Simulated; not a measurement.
Results at the PBE0-D4/def2-TZVP geometry: size of the dipole moment (B3LYP/def2-TZVPP) 1.09 D; HOMO–LUMO gap (PBE0/def2-TZVPP) 7.28 eV; size of the dipole moment (PBE/def2-TZVPP) 0.84 D.

Question: Which molecule gave them?
A. `FC1=C[SiH2][SiH2]1`
B. `N#COCN`
C. `CC(O)(F)[SiH2]F`
D. `N[Si]1(F)C=CO1`

Answer: A. The others give `N#COCN`: 5.13, 8.78, 5.18; `N[Si]1(F)C=CO1`: 2.34, 6.68, 2.25; `CC(O)(F)[SiH2]F`: 1.80, 8.66, 1.80.

B3LYP here is the variant with VWN-RPA as its local correlation; programs differ in this.

Wall time of a run on species here: PBE0-D4/def2-TZVP vibrational analysis, 4.3 min. It ran on 2 threads of AMD EPYC. Shared host; development build.
